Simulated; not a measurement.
Reaction (cleavage of the Si–Si bond): `CN[SiH](N)[SiH3]` + NH₃ → `CN[SiH](N)N` + SiH₄

Isolated molecules relaxed with PBE0-D4/def2-TZVP; ΔE leaves out vibrations. CCSD(T)/CBS adds triple-zeta CCSD(T) − MP2 to the extrapolated MP2 energy (def2 sets, frozen cores). This one scheme is used for every species. DFT in def2-TZVPP. B3LYP here is the variant with VWN-RPA as its local correlation; programs differ in this. One conformer a species, not always the lowest.

`CN[SiH](N)[SiH3]`:

```xyz
15

C     0.080    1.949   -1.331
N     0.399    0.557   -1.111
Si   -0.455   -0.491   -0.056
N    -0.238   -2.093   -0.629
Si    0.264   -0.518    2.187
H     0.295    2.243   -2.363
H    -0.988    2.105   -1.165
H     0.619    2.635   -0.665
H     1.356    0.319   -1.325
H    -1.848    0.057   -0.087
H    -0.523   -2.351   -1.561
H    -0.260   -2.877    0.000
H     0.011    0.807    2.821
H    -0.439   -1.550    3.005
H     1.728   -0.791    2.281
```

NH₃:

Cartesian coordinates in Å:
```
N 0.238 0.077 -0.130
H -0.366 -0.459 -0.740
H 0.423 -0.496 0.684
H -0.294 0.878 0.186
```

`CN[SiH](N)N`:

Cartesian coordinates in Å:
```
C -1.761 -0.793 0.713
N -0.837 0.302 0.528
Si 0.453 0.371 -0.590
N 1.170 -1.187 -0.556
N 1.300 1.794 -0.135
H -1.987 -0.955 1.772
H -1.311 -1.710 0.328
H -2.713 -0.646 0.186
H -1.188 1.190 0.849
H 0.161 0.579 -2.038
H 1.687 -1.523 -1.351
H 1.493 -1.605 0.302
H 1.879 2.268 -0.809
H 1.652 1.916 0.801
```

SiH₄:

```xyz
5

Si    0.000    0.000    0.000
H     1.377   -0.311    0.459
H    -0.081   -0.172   -1.472
H    -0.335    1.403    0.354
H    -0.961   -0.920    0.659
```

```tsv
level	ΔE (kJ/mol)	difference from CCSD(T)/CBS
ωB97X-V	-77.5	0.4
B3LYP	-78.5	-0.6
HF/def2-TZVPP	-96.1	-18.2
MP2/def2-TZVPP	-86.1	-8.2
CCSD(T)/def2-TZVPP	-79.6	-1.7
HF/def2-QZVPP	-96.7	-18.8
MP2/def2-QZVPP	-85.4	-7.5
SCS-MP2/def2-QZVPP	-86.9	-9.0
HF/CBS(def2)	-96.7	-18.8
CCSD/CBS(def2)	-80.4	-2.5
CCSD(T)/CBS	-77.9	0
```

Largest T1 diagnostic among the species: 0.011.

From PBE to PBE0 (25 % exact exchange), in def2-TZVPP and without D4, ΔE moves by −7.3 kJ/mol. In def2-TZVPP, CCSD(T) changes the Hartree–Fock value by +16.6 kJ/mol (the triples alone add +2.5 kJ/mol) and MP2 changes it by +10.0 kJ/mol.

CCSD(T)/CBS has its own doubt, a few kJ/mol and more with outer-core shells, so smaller differences from it don't rank the levels.

Wall times of runs on species here (4 to 15 atoms): PBE0-D4/def2-TZVPP single point (4 runs), 0.45 to 7 s each on 2 to 4 threads, plus one NVIDIA H100 GPU for one of the runs; CCSD(T)/def2-TZVPP single point (4 runs), 1 s to 4.9 min each on 2 to 4 threads, plus one NVIDIA H100 GPU for one of the runs; CCSD(T)/def2-QZVPP single point (2 runs), 10 to 12 s each on 2 threads; MP2/def2-QZVPP single point (2 runs), 11 to 32 s each on 2 to 4 threads, plus one NVIDIA H100 GPU for one of the runs. They ran on AMD EPYC 7R13 or Arm Neoverse V1 (where recorded). Some hosts and some GPUs were shared, so the times are rough. The program was a development build.
